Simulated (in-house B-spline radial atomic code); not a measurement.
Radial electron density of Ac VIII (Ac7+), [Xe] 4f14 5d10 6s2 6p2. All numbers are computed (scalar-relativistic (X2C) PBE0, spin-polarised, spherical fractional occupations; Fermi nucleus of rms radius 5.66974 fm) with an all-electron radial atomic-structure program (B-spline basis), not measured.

Caution: exact exchange at fractional occupations of open shells leaves self-interaction of up to several eV.

One-electron X2C: radii and densities carry no picture-change correction, so inner-shell <1/r> comes out high (for 1s by about 2 % at Z = 33, 5 % at 54, 10 % at 75, 30 % at 118) and <r> low.

Columns: r (bohr), 4πr²n(r) (electrons per bohr), bar.

```
0.000225    5.216 #
0.000279    6.876 ##
0.000347    9.039 ##
0.000431    11.79 ###
0.000536    15.33 ####
0.000666    19.79 #####
0.000827    25.38 ######
 0.00103    32.42 ########
 0.00128    40.95 ##########
 0.00159    51.17 #############
 0.00197    62.96 ################
 0.00245    76.52 ####################
 0.00304    90.99 #######################
 0.00378    105.7 ###########################
  0.0047    119.2 ##############################
 0.00584    129.5 #################################
 0.00726    134.8 ##################################
 0.00902    133.8 ##################################
  0.0112      127 ################################
  0.0139    117.6 ##############################
  0.0173    111.4 ############################
  0.0215    115.6 #############################
  0.0267    132.7 ##################################
  0.0332    156.7 ########################################
  0.0413    172.5 ############################################
  0.0513      167 ###########################################
  0.0637    146.3 #####################################
  0.0792    135.3 ###################################
  0.0984    149.5 ######################################
   0.122      165 ##########################################
   0.152    146.4 #####################################
   0.189    108.4 ############################
   0.234    99.58 #########################
   0.291    115.3 #############################
   0.362    105.6 ###########################
    0.45     67.8 #################
   0.559    41.71 ###########
   0.695    34.86 #########
   0.863    28.21 #######
    1.07    17.57 ####
    1.33    9.441 ##
    1.66     4.92 #
    2.06    2.137 #
    2.56   0.5845 
    3.18  0.08562 
    3.95 0.005653 
    4.91 0.0001376 
     6.1 1.033e-06
```

On this grid the curve has 4 maxima, near 0.00726, 0.0413, 0.122, 0.291 bohr.

The 6p up radial function P(r) = rR(r), positive near the nucleus:

```csv
r (bohr),P
0.000431,0.0009939
0.000666,0.001781
0.00103,0.003246
0.00159,0.005994
0.00245,0.01115
0.00378,0.02082
0.00584,0.03841
0.00902,0.06833
0.0139,0.1127
0.0215,0.1627
0.0332,0.1777
0.0513,0.08458
0.0792,-0.1308
0.122,-0.2376
0.189,0.06967
0.291,0.3411
0.45,-0.1545
0.695,-0.4923
1.07,0.3165
1.66,0.929
2.56,0.4523
3.95,0.05015
```

Cost: the run behind this needed 0.66 s (wall time) on one thread (processor not recorded).
